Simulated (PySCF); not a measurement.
C$_{2}$H$_{9}$NSi, closed shell: at the start structure of a reaction step.

run.py

```python
import json, numpy as np
from pyscf import gto, scf, dft, mp, cc
EV, BOHR = 27.211386245988, 0.529177210903
mol = gto.M(atom="""
Si 0.417144 -0.213522 -0.201963
N 1.513573 0.959874 0.429856
H 1.258583 -1.195985 -0.944905
C -0.564545 -1.159770 1.084046
C -0.761541 0.661286 -1.356492
H 1.162285 1.804495 0.852704
H 2.361412 0.662619 0.885037
H -1.210709 -0.490031 1.658724
H -1.200495 -1.915550 0.613579
H 0.097478 -1.671218 1.787475
H -1.346144 1.414134 -0.818882
H -0.220989 1.164459 -2.160781
H -1.467030 -0.043735 -1.803774
""", basis="6-31g", charge=0, spin=0, max_memory=8670, verbose=0)
def mean_field(mol, dm=None):
    mf = dft.RKS(mol, xc="b3lypg").density_fit()
    mf.conv_tol = 1e-9; mf.grids.level = 4
    mf.kernel(dm0=dm)
    if not mf.converged: mf = mf.newton().run(mf.mo_coeff, mf.mo_occ)
    assert mf.converged
    return mf
def d4(mol):
    from pyscf.dispersion.dftd4 import DFTD4Dispersion
    real = gto.M(atom=[(mol.atom_pure_symbol(i), mol.atom_coord(i)) for i in range(13)], unit='B', charge=mol.charge, spin=None, basis='def2-svp', verbose=0)
    r = DFTD4Dispersion(real, xc="b3lyp", atm=True).get_dispersion(grad=True); return r["energy"], r["gradient"]
def energy_and_gradient(mol, dm=None):
    mf = mean_field(mol, dm); e, g = d4(mol)
    return mf, (mf.e_tot + e) * EV, (mf.nuc_grad_method().kernel()[:13] + g) * EV / BOHR
out = {}
mf = mean_field(mol); e = d4(mol)[0]
out.update(energy=(mf.e_tot + e) * EV, converged=True, dispersion=e * EV)
out['s2'] = mf.spin_square()[0]; out['nelec'] = mol.nelec
print(f"Total energy {out['energy']:.6f} eV, <S^2> {out['s2']:.4f}")
json.dump(out, open("out.json", "w"), default=float)
```

Command:

```bash
OMP_NUM_THREADS=4 python run.py
```

It printed (PySCF 2.14):

```
Total energy -11588.310857 eV, <S^2> 0.0000
```

The run took about 3.5 s on 4 CPU threads of an Arm Neoverse V2 (shared host).
